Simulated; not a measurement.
Reactions of C₂H₇BrO₂Si, SMILES `CO[SiH](Br)OC`.

Calculated with an electronic-structure code (gas phase, PBE0-D4/def2-TZVP geometries, no zero-point term in ΔE). CCSD(T)/CBS is the MP2 limit (def2-TZVPP, def2-QZVPP) plus CCSD(T) − MP2 in def2-TZVPP, frozen cores. This one scheme is used for every species, atoms too. DFT in def2-TZVPP. B3LYP here is the variant with VWN-RPA as its local correlation; programs differ in this. Open shells (•) are unrestricted, without spin–orbit coupling. Spin–orbit coupling would lower the free atoms: clearly for Br. Elements past krypton have def2 core potentials. Bonds to Br, Cd are less sure, by a few kJ/mol each and by 10 to 20 or more in all where they break to atoms, as the def2 sets lack core-valence functions. Scalar relativity is left out up to krypton. One conformer a species, not always the lowest.

```
                                                                     reaction  B3LYP-D4 (eV)  CCSD/CBS(def2) (eV)  HF/CBS(def2) (eV)  ωB97X-V (eV)  CCSD(T)/CBS(def2) (eV)
                                 `CO[SiH](Br)OC` + H–F → `CO[SiH](F)OC` + HBr          -0.63                -0.58              -0.82         -0.62                   -0.55
                                         `CO[SiH](Br)OC` → Br• + `CO[SiH]OC`•           4.38                 4.64               3.43          4.59                    4.73
                               `CO[SiH](Br)OC` + H₂O → `CO[SiH](O)Br` + CH₃OH          -0.01                 0.01              -0.05         -0.03                    0.02
                         `CO[SiH](Br)OC` → `[CH2]` (triplet) + `CO[SiH](O)Br`           3.90                 3.79               2.50          4.06                    3.90
                               `CO[SiH](Br)OC` + NH₃ → `CO[SiH](N)Br` + CH₃OH           0.49                 0.48               0.50          0.46                    0.48
              `CO[SiH](Br)OC` + `N[SiH](F)S` → `CS[SiH](N)F` + `CO[SiH](O)Br`          -0.42                -0.46              -0.33         -0.42                   -0.47
                                           `CO[SiH](Br)OC` → `CO[Si](C)(O)Br`          -1.13                -1.18              -1.00         -1.14                   -1.20
                      `CO[SiH](Br)OC` + `CB(O)S` → `COB(C)S` + `CO[SiH](O)Br`          -0.09                -0.10              -0.05         -0.09                   -0.11
`CO[SiH](Br)OC` + `[OH][Cd][O][SiH3]` → `CO[SiH](Br)O[SiH3]` + `C[O][Cd][OH]`           0.06                 0.11               0.15          0.12                    0.11
                                    `CO[SiH](Br)OC` + H₂ → `CO[SiH2]OC` + HBr           0.89                 0.89               0.73          0.87                    0.93
```

Largest T1 diagnostic: 0.017, for `C[O][Cd][OH]`.

Wall-clock times of runs on species here (2 to 13 atoms): PBE0-D4/def2-TZVPP single point (21 runs), 0.05 to 8.6 s each on 2 to 4 threads, plus one NVIDIA H100 GPU for 4 of the runs; B3LYP-D4/def2-TZVPP single point (21 runs), 0.1 to 11 s each on 2 to 4 threads, plus one NVIDIA H100 GPU for 4 of the runs; CCSD(T)/def2-QZVPP single point (7 runs), 0.15 to 87 s each on 2 threads; MP2/def2-QZVPP single point (14 runs), 3.3 to 27 s each on 2 to 4 threads, plus one NVIDIA H100 GPU for 7 of the runs; PBE0-D4/def2-TZVP relaxation (21 runs), 0.15 to 83 s each on 2 to 4 threads, plus one NVIDIA H100 GPU for 7 of the runs; PBE0-D4/def2-TZVP vibrational analysis (13 runs), 0.15 s to 3.4 min each on 2 to 4 threads. They ran on various AMD EPYC, Arm Neoverse and Intel Xeon processors (where recorded). Some hosts and some GPUs were shared, and the program was a development build.
